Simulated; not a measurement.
Cartesian coordinates in Å:
```
B 0.432 1.445 0.074
C 0.406 -0.031 -0.422
C -0.636 -0.911 0.215
Cl -0.292 -1.104 1.951
Cl -0.734 -2.506 -0.568
H 1.356 2.144 -0.221
H -0.485 1.912 0.684
H 1.390 -0.508 -0.364
H 0.195 0.042 -1.503
H -1.633 -0.482 0.154
```

Total charge 0; spin multiplicity 1.

(1) List the PBE0/def2-TZVPP orbital energies in eV. (Best estimate.)

Answers

(1) The calculation gave: Occupied: -2767.67, -2767.61, -281.69, -278.57, -259.49, -259.43, -197.84, -197.78, -197.61, -197.60, -197.55, -197.54, -185.17, -25.48, -23.03, -21.16, -17.49, -14.64, -13.72, -13.02, -12.42, -11.37, -10.18, -9.80, -9.32, -9.09, -8.66, -8.59. Lowest empty: -1.77, 0.06, 0.91, 1.32, 1.74, 2.33, 2.51, 2.99.
